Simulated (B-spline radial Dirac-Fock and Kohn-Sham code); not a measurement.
## Magnetic form factor of the 4f shell of Np³⁸⁺

System: the Np³⁸⁺ ion in the configuration [Kr] 4d10 4f9.

The run's input, task.json:

```json
{"items": [{
  "Z": 93,
  "q": 38,
  "cfg": [[1, 0, 2], [2, 0, 2], [2, 1, 6], [3, 0, 2], [3, 1, 6], [3, 2, 10], [4, 0, 2], [4, 1, 6], [4, 2, 10], [4, 3, 9]],
  "A": 237,
  "rrms": 5.7436,
  "do": ["scatter"],
  "s": [0.0, 0.05, 0.1, 0.15, 0.2, 0.25, 0.3, 0.35, 0.4, 0.45, 0.5, 0.6, 0.7, 0.8, 0.9, 1.0, 1.1, 1.2, 1.4, 1.6, 1.8, 2.0, 2.5, 3.0, 3.5, 4.0, 5.0, 6.0],
  "pz": [0, 0.1, 0.2, 0.3, 0.4, 0.5, 0.6, 0.8, 1.0, 1.2, 1.4, 1.6, 1.8, 2.0, 2.5, 3.0, 4.0, 5.0, 7.0, 10.0, 15.0, 20.0, 30.0, 40.0, 60.0, 100.0],
  "hv_scatter": [1000, 5000, 8047.8, 17479.3, 30000, 100000, 500000, 1000000]
}]}
```

Command: `python xray_run.py task.json out`

Method: relativistic Hartree-Fock (Dirac-Fock) wave functions, averaged over the configuration. Computed with an atomic code on a B-spline grid. ⟨j_K⟩ is the integral of the 4f radial density with the spherical Bessel function j_K(4πsr), s = sin θ/λ.

Hund's rules give S = 5/2, L = 5, J = 15/2 for 4f9, so g = 1.333, and the dipole approximation is F = ⟨j0⟩ + C₂⟨j2⟩ with C₂ = (2 − g)/g = 0.500.

| s (Å⁻¹) | ⟨j0⟩ | ⟨j2⟩ | ⟨j4⟩ | ⟨j6⟩ | F (dipole) |
| --- | --- | --- | --- | --- | --- |
| 0 | 1.0000 | 0.0000 | 0.0000 | 0.0000 | 1.0000 |
| 0.05 | 0.9979 | 0.0008 | 0.0000 | 0.0000 | 0.9983 |
| 0.1 | 0.9917 | 0.0033 | 0.0000 | 0.0000 | 0.9933 |
| 0.15 | 0.9813 | 0.0074 | 0.0000 | 0.0000 | 0.9851 |
| 0.2 | 0.9671 | 0.0131 | 0.0001 | 0.0000 | 0.9736 |
| 0.25 | 0.9490 | 0.0202 | 0.0002 | 0.0000 | 0.9591 |
| 0.3 | 0.9274 | 0.0286 | 0.0003 | 0.0000 | 0.9417 |
| 0.35 | 0.9024 | 0.0382 | 0.0006 | 0.0000 | 0.9215 |
| 0.4 | 0.8744 | 0.0488 | 0.0010 | 0.0000 | 0.8989 |
| 0.45 | 0.8437 | 0.0603 | 0.0016 | 0.0000 | 0.8739 |
| 0.5 | 0.8106 | 0.0725 | 0.0024 | 0.0000 | 0.8469 |
| 0.6 | 0.7387 | 0.0980 | 0.0046 | 0.0001 | 0.7877 |
| 0.7 | 0.6615 | 0.1241 | 0.0080 | 0.0003 | 0.7235 |
| 0.8 | 0.5818 | 0.1491 | 0.0126 | 0.0007 | 0.6563 |
| 0.9 | 0.5022 | 0.1720 | 0.0185 | 0.0013 | 0.5882 |
| 1 | 0.4250 | 0.1917 | 0.0256 | 0.0021 | 0.5208 |
| 1.1 | 0.3520 | 0.2075 | 0.0338 | 0.0034 | 0.4558 |
| 1.2 | 0.2848 | 0.2190 | 0.0428 | 0.0051 | 0.3943 |
| 1.4 | 0.1705 | 0.2291 | 0.0620 | 0.0101 | 0.2850 |
| 1.6 | 0.0849 | 0.2235 | 0.0808 | 0.0170 | 0.1967 |

Radial moments of the shell: ⟨r²⟩ = 0.1136, ⟨r⁴⟩ = 0.02093, ⟨r⁶⟩ = 0.005730 in powers of bohr.
